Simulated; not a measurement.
Neutral oganesson, [Rn] 5f14 6d10 7s2 7p6. All-electron calculation, non-relativistic Kohn-Sham, r2SCAN, spin-polarised, spherical densities, point nucleus; meta-GGA in the generalised Kohn-Sham scheme. Program: a radial shooting solver on a logarithmic mesh with Libxc functionals. Every spin shell is full or empty, so the densities are truly spherical. Functionals are evaluated on that one density, not self-consistently. Rank these orbital-free kinetic functionals by their error against the exact value of the orbitals, and give that value: Thomas-Fermi, von Weizsacker, TF + vW, TF + vW/9, TF + vW/5, LC94, revAPBEK, Perdew 92, Thakkar, Pearson, PG1, DePristo-Kress.

Answer. Exact: 46323.2 hartree. From best to worst, with 100 (|E| - |E exact|)/|E exact| (equal figures are ties): LC94 +0.03, revAPBEK +0.15, DePristo-Kress -0.21, Perdew 92 -0.62, TF + vW/9 -0.62, Pearson -0.74, Thakkar -0.89, TF + vW/5 +2.14, Thomas-Fermi -4.07, PG1 +10.69, TF + vW +26.99, von Weizsacker -68.93.

The run behind this took 0.31 s (wall time) on one thread (processor not recorded).
